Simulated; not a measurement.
Species: silver atom, Ag, charge 0, multiplicity 2.

Property: electron affinity (to the singlet state of charge -1; a negative value means that the extra electron is unbound and the number depends on the basis; each state is the SCF solution reached for its spin; for the singlet the Hartree-Fock reference is unstable and T1 is 0.037), in eV. Cores are frozen in the correlated levels unless marked. Open shells are spin-unrestricted. Spin-orbit coupling is left out. Frozen are the shells of the preceding noble gas and the d and f shells that filled before the atom's block. Past Kr the def2 sets carry scalar-relativistic core potentials. Anions need diffuse functions: def2-D sets add few. 

```csv
level,program,electron affinity (eV)
SVWN5/def2-TZVPD,unnamed code,1.48
r2SCAN/def2-TZVPD,unnamed code,1.08
B3LYP/def2-TZVPD,unnamed code,1.21
MP2/def2-TZVPPD,unnamed code,0.85
SCS-MP2/def2-TZVPPD,unnamed code,0.86
CCSD/def2-QZVPPD,unnamed code,1.04
```

The program is a code for electronic structure.
